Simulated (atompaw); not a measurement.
**Building the PAW (atompaw) potential for Mg (Z = 12) (PBE, scalar-relativistic).**

atompaw 4.2.0.5 input, output lines left out:

```
Mg 12
GGA-PBE scalarrelativistic loggrid 1500 logderivrange -5 5 251
3 3 0 0 0 0
3 1 0
0 0 0
c
c
v
v
v
2
2.80 2.45 2.55 2.70
y
0.4
n
n
y
-0.05
y
0.6
n
custom polynom vanderbiltortho sinc
3 1 vpsmatchnc
2.80
2.80
0.80
1.15
2.80
2.20
```

Q: Does the generator finish with these settings?

A: No. atompaw 4.2.0.5 stopped with "atompaw: The overlap operator has at least one negative eigenvalue!": the overlap operator built from these waves and projectors is not positive definite.

The atompaw run behind this lasted 2.9 s of wall time on one thread (processor not recorded).
